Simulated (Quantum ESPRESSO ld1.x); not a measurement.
F2+, 7 electrons, occupied as [He] 2s2 2p(up 2, down 1) (spins set by hand, not the high-spin state).

All-electron calculation, scalar-relativistic Kohn-Sham, LDA (Slater exchange, Perdew-Wang correlation), spin-polarised, spherical densities, point nucleus. Program: ld1.x of Quantum ESPRESSO 7.5.

Energy parts (eV):
total: -2641.57
kinetic: 2636.77
electron-nucleus: -6067.85
Hartree: 1021.24
exchange-correlation: -231.73

Orbitals (lengths in bohr, moments of r in powers of bohr; <r^-3> diverges for s and p1/2; r(max) is where P^2 peaks):
orbital  occ.  eigenvalue (eV)  r(max)  <r^-3>
1s up       1         -706.168  0.1149       -
1s down     1         -705.071  0.1149       -
2s up       1         -68.5917  0.7361       -
2s down     1         -66.4163  0.7404       -
2p up       2         -50.1592  0.6459   10.66
2p down     1         -47.8509  0.6530   10.37

The highest occupied level is 2p down at -47.851 eV. Summed over all electrons, <r^2> = 5.133 bohr^2, which gives a Langevin (diamagnetic) susceptibility term of -4.07 x 10^-6 cm^3/mol. The density falls to 0.001 e/bohr^3 at r = 2.47 bohr.

Cost: the run behind this took 0.81 s (wall time) on one thread (processor not recorded).
